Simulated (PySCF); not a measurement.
NICS in rings of unrelated molecules.

NICS is the negative of the GIAO shielding at a point without a nucleus: at the ring centre (0) and 1 Å above and below it (1); zz is the component along the ring normal. Level: GIAO PBE0/pcSseg-1 (PySCF, non-relativistic, gas phase) on the GFN2-xTB geometries, one conformer each. Atom numbers follow the mapped SMILES.

Question: Order these rings by mean NICS(1)zz, lowest (most negative) first (ppm).
A. ring C2–C3–C4–Si6–O7 in `[CH3:1][C@@H:2]1[CH2:3][C@H:4]([F:5])[SiH2:6][O:7]1`
B. ring C3–C4–C5–C6–C9–C10 in `[CH3:1][O:2][c:3]1[cH:4][cH:5][c:6]([P-:7][CH3:8])[cH:9][cH:10]1` (charge -1)
C. ring Si3–C5–C6–C9 in `[H]/[N:8]=[CH:7]/[C@@H:6]1[CH2:5][Si@:3]([C:2]#[CH:1])([CH3:4])[CH2:9]1`
D. ring C3–C4–C5–S6–C8 in `[CH3:1][S:2][C@@H:3]1[CH2:4][CH2:5][S@@+:6]([CH3:7])[CH2:8]1` (charge +1)
E. ring C3–C4–C5–N6–C8–C9 in `[N:1]#[C:2][c:3]1[cH:4][cH:5][n+:6]([O-:7])[cH:8][cH:9]1`
F. ring N6–C7–C8–N9–C10 in `[SiH3:1][O:2][SiH2:3][O:4][SiH2:5][n:6]1[cH:7][cH:8][n:9][cH:10]1`
G. ring C2–C3–P4–C5–C7–C9 in `[CH3:1][c:2]1[cH:3][p:4][c:5]([CH3:6])[c:7]([CH3:8])[c:9]1[CH3:10]`

Answer: F (-31.8), G (-24.3), E (-19.8), B (-12.3), D (-7.8), A (-2.2), C (4.9).

```csv
SMILES,ring,NICS(0),NICS(1),NICS(1)zz,HOMA,rms pucker (Å),ring atoms with four or more neighbours
[SiH3]O[SiH2]O[SiH2]n1ccnc1,5-membered ring with 2 N; formal bonds all aromatic,-12.3,-11.2,-31.8,0.87,0.00,0
Cc1cpc(C)c(C)c1C,6-membered ring with P; formal bonds all aromatic,-7.1,-10.3,-24.3,0.93,0.02,0
N#Cc1cc[n+]([O-])cc1,6-membered ring with N; formal bonds all aromatic,-6.4,-8.3,-19.8,0.94,0.00,0
COc1ccc([P-]C)cc1,6-membered carbocycle; formal bonds all aromatic,-3.4,-6.0,-12.3,0.94,0.00,0
CS[C@@H]1CC[S@@+](C)C1,5-membered ring with S; formal bonds all single,-8.2,-5.4,-7.8,–,0.20,4
C[C@@H]1C[C@H](F)[SiH2]O1,5-membered ring with O and Si; formal bonds all single,-5.4,-3.0,-2.2,–,0.15,4
[H]/N=C/[C@H]1C[Si@](C)(C#C)C1,4-membered ring with Si; formal bonds all single,1.2,-0.6,4.9,–,0.06,4
```

NICS(0) gives another order. The isotropic NICS(1) gives the same order. Over the 4 rings with a HOMA value its correlation coefficient with NICS(1)zz is 0.87. HOMA uses Krygowski's 1993 parameters; it is left out where a ring has a four-coordinate atom, a triple bond, no multiple bond or a kind of bond without parameters. NICS(1) and NICS(1)zz are means over the two faces.

Cost: 7 timed runs behind this (PBE0/pcSseg-1 NMR shielding; inputs of 13 to 23 atoms) took 16 s to 2.5 min of wall time each (median 72 s), on one thread of various AMD EPYC, Arm Neoverse and Intel Xeon processors (where recorded). Some hosts were shared with other jobs, which can slow a run.
